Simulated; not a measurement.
Reactions of C2H6N2S (`CSC(=N)N`).

Computed with an electronic-structure code on PBE0-D4/def2-TZVP structures; ΔE is electronic, products minus reactants. CCSD(T)/CBS adds triple-zeta CCSD(T) − MP2 to the extrapolated MP2 energy (def2 sets, frozen cores). This one scheme is used for every species, atoms too. DFT in def2-TZVPP. Open shells (•) are unrestricted, without spin–orbit coupling. Spin–orbit coupling would lower the free atoms: a little for C, S. Each species was taken in one conformer, which may not be the lowest.

| reaction | B2PLYP (kJ/mol) |
| --- | --- |
| `CSC(=N)N` → `[CH2]` (triplet) + `N=C(N)S` | 421 |
| `CSC(=N)N` → 2 C• + 6 H• + 2 N• + S• | 4057 |
| `CSC(=N)N` + NH₃ → `N=C(N)N` + CH₃SH | -10 |
| `CSC(=N)N` + `C[O][Al]([OH])[Cl]` → `C[O][Al]([Cl])[O]C` + `N=C(N)S` | 51 |
| `CSC(=N)N` + silanol → `N=C(N)O[SiH3]` + CH₃SH | 2 |
| `CSC(=N)N` + `BCN[SiH3]` → `BCN[SiH2]C` + `N=C(N)S` | -50 |
| `CSC(=N)N` → `NC/N=C/S` | 61 |
| `CSC(=N)N` → `CNC(N)=S` | -40 |
| `CSC(=N)N` + H₂ → `CSC=N` + NH₃ | -45 |
| `CSC(=N)N` → `N=CNCS` | 23 |

Task: Give the CCSD(T)/CBS values in the same order. (An estimate is asked.)

Result: the program gave: 431, 4088, -5, 57, 6, -51, 61, -35, -46, 22 kJ/mol.

Largest T1 diagnostic: 0.015, for `CNC(N)=S`.

Wall times of runs on species here: CCSD(T)/def2-TZVPP single point (17 runs), 0.1 s to 18 min each. They ran on 2 to 4 threads of various AMD EPYC, Arm Neoverse and Intel Xeon processors (where recorded), plus one NVIDIA H100 GPU for one of the runs. Some shared hosts and GPUs; development build.
